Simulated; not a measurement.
Tb III, configuration [Kr] 4d10 4f9 5s1.5 5p6 5f0.5 (fractional occupations, a model configuration). All-electron calculation, Dirac Kohn-Sham, LDA (Slater exchange, Perdew-Wang correlation), spin-unpolarised, spherical densities, finite nucleus; open shells are shared between the two j in proportion to 2j + 1; Fermi nuclear charge, rms radius 5.06 fm. Program: a radial shooting solver on a logarithmic mesh with Libxc functionals.

Normalised radial functions P(r) = r R(r) (large component), r in bohr:

```
   r/bohr * 4f5/2, o 4f7/2 (the largest magnitude, 1.07, reaches the edge; | marks zero, & curves that meet)
0.0007718 &
 0.001063 &
 0.001476 &
 0.002032 &
 0.002821 &
 0.003885 &
  0.00535 &
 0.007426 &
  0.01023 &
   0.0142 &
  0.01955 &
  0.02714 &
  0.03738 &
  0.05147 |&
  0.07145 | &
   0.0984 |   &
   0.1366 |        &
   0.1881 |                 o*
   0.2591 |                              o*
   0.3596 |                                             o*
   0.4952 |                                                     o*
   0.6875 |                                                    &
   0.9467 |                                          &
    1.304 |                             &
     1.81 |                *o
    2.492 |       *o
     3.46 |  &
    4.765 |&
    6.615 &
    9.109 &
    12.54 &
    17.41 &
```

4f5/2: eigenvalue -22.404 eV, 0 radial nodes, <r> = 0.866 bohr, 90 % of the charge inside 1.51 bohr. 4f7/2: eigenvalue -21.602 eV, 0 radial nodes, <r> = 0.881 bohr, 90 % of the charge inside 1.54 bohr.

The run behind this took 0.16 s on one thread (processor not recorded).
